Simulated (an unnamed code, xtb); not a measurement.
Final energies of [C2H7OSi]−, multiplicity 1 in kcal/mol relative to the start "every atom displaced at random, sigma 0.10 A", each level at its own relaxed geometry (xtb for GFN2-xTB, else the unnamed code in def2-TZVPD; the unnamed code runs restricted). A star marks a level that ends at another structure (bonds, symmetry or shape) than PBE0. A few starts can't show that the lowest structure is among them.

The structure taken as zero, at PBE0/def2-TZVPD:

```xyz
11

C     -1.4318    -0.5763     0.0319
Si    -0.1354     0.8287    -0.0564
C      1.5388    -0.0871     0.0867
O     -0.3484     2.0097     0.9469
H     -1.2481    -1.3556    -0.7183
H     -1.4240    -1.0448     1.0231
H     -2.4359    -0.1722    -0.1348
H     -0.1688     1.1980    -1.5474
H      1.6460    -0.5394     1.0796
H      2.3658     0.6186    -0.0460
H      1.6418    -0.8795    -0.6652
```
Charge -1, spin multiplicity 1.

```csv
start,ends at PBE0 as,GFN2-xTB,PBE,PBE0
positions of C3 and O4 exchanged,"complex of C2H5Si + H2O (closest contact C···H 1.8 Å, total charge -1), O.[H]/[C-]=[SiH]\C (C1)",109.4*,85.9,92.0
"every atom displaced at random, sigma 0.10 A",same bonds (Cs),0.0,0.0,0.0
```

* positions of C3 and O4 exchanged, GFN2-xTB: complex of C2H5OSi + H2 (closest contact O···H 1.9 Å, total charge -1), C[Si@H]1[CH-]O1.[H][H] (C1).

positions of C3 and O4 exchanged at PBE0: Which piece holds the charge is not read from the run.
positions of C3 and O4 exchanged at PBE0: Distances between the pieces and their soft modes are only loosely converged.
